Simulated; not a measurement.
A made-up structure of CH₃BSSi, singlet:

C1  (-1.078, 0.019, -0.355)
Si2  (-1.155, 1.757, -0.220)
B3  (0.291, 0.211, 0.116)
S4  (1.787, -0.694, 0.527)
H5  (-1.674, -0.834, -0.631)
H6  (3.131, -0.599, 0.717)
H7  (1.303, -1.917, 0.254)
(Å)

It is relaxed with PBE-D4/def2-SVP and then PBE0-D4/def2-TZVP. Atoms count as bonded within 1.22 times the sum of their covalent radii (H–H: 0.88 Å). The end point is not checked to be a true minimum.

Q: Does its bonding change? (A judgement: the text doesn't fix the answer.)

A: The calculation gives: No: no bond forms or breaks.

Where it ends: The first stage lowers the energy by 1.56 eV in 11 steps. It ends as CH₃BSSi ([SH2][B]1[CH][Si]1):
C1  (-1.087, -0.014, -0.358)
Si2  (-0.758, 1.760, -0.235)
B3  (0.239, 0.160, 0.152)
S4  (1.564, -0.855, 0.880)
H5  (-1.810, -0.769, -0.637)
H6  (2.718, -0.325, 0.424)
H7  (1.738, -2.014, 0.182)
(Å)

Labels in which every atom is bracketed show which atoms are joined, not bond orders.

For scale, one of the runs: PBE0-D4/def2-TZVP relaxation, 154 basis functions, launched by `dft run in.yaml --threads 2 --pin off --events-out ev --progress --plain --max-ram 4352MiB`. The run took about 23 s on 2 CPU threads of an Intel Xeon Platinum 8488C (shared host).
